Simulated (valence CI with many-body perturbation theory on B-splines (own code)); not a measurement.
Questions on No XCVII

Level of theory: configuration interaction combined with many-body perturbation theory (CI+MBPT): four valence electrons over a frozen Dirac-Fock core [He], radial functions for each j: 9 s, 9 p, 8 d, 6 f, 3 g, 1 h, with the one-electron correlation potential Σ1 (screened to all orders), the two-electron term Σ2, the three-electron term Σ3, Breit, model QED; selected single and double excitations, second order for the rest, scaled by the run's own slope (own B-spline code, finite nucleus).

The last digits are not significant, and no measured levels were compared; by estimate large intervals hold to a few tenths of a per cent, small ones and those within an open d or f shell to about a per cent.

Levels are named by their leading jj configuration (3d3/2^4 stands for four electrons in 3d with j = 3/2), which in mixed levels can hold well under half, so a name can repeat and another be missing.

Rates and lifetimes use the calculated energies. Strong lines usually hold to 10 to 20 %, long lifetimes can be off by a factor of two.

Task: What is the ground level?

Result: (2s^2 2p1/2^2) J=0, composition 67 % 2s2 2p2 3P + 33 % 2s2 2p2 1S.

Task: What are the static dipole polarisabilities of the lowest levels?

Result: (2s^2 2p1/2^2) J=0 9.13e-06 bohr³, of which the core gives 4.04e-08.

Task: Among levels below 214660 × 10³ cm⁻¹, which E1 lines absorb most strongly from the ground level?

Result: to (2s^2 2p1/2 3d3/2) J=1 at 0.04845 nm, f = 0.876; to (2s 2p1/2^2 2p3/2) J=1 at 0.1674 nm, f = 0.499; to (2s 2p1/2^2 3p1/2) J=1 at 0.05178 nm, f = 0.281.

Task: Name the longest-lived excited levels whose lifetime is computed, and their main decay.

Result: (2s^2 2p1/2 2p3/2) J=2 at 54470 × 10³ cm⁻¹ lives 26.2 ps, mostly by E2 to (2s^2 2p1/2^2) J=0; (2s 2p1/2^2 2p3/2) J=2 at 58583 × 10³ cm⁻¹ lives 12.4 ps, mostly by E1 to (2s^2 2p1/2 2p3/2) J=1.

Task: Where does the other parity begin?

Result: At (2s 2p1/2^2 2p3/2) J=2, 58583 × 10³ cm⁻¹.

Task: How well does LS coupling describe the low levels?

Result: Among the lowest 20 levels the leading LS term, summed over configurations, holds 69 % on average. For single configurations the figures are 69 % in LS and 100 % in jj coupling. Terms mix most in the J = 1 level at 59722 × 10³ cm⁻¹, where the leading one holds 32 %.

Task: What is the ionisation energy?

Result: 40497 eV; NIST lists 40500 ± 400 eV (theoretical).

Run time: the run behind this needed 19 s on one thread of Arm Neoverse V1. The host was shared with other jobs, which can slow a run.
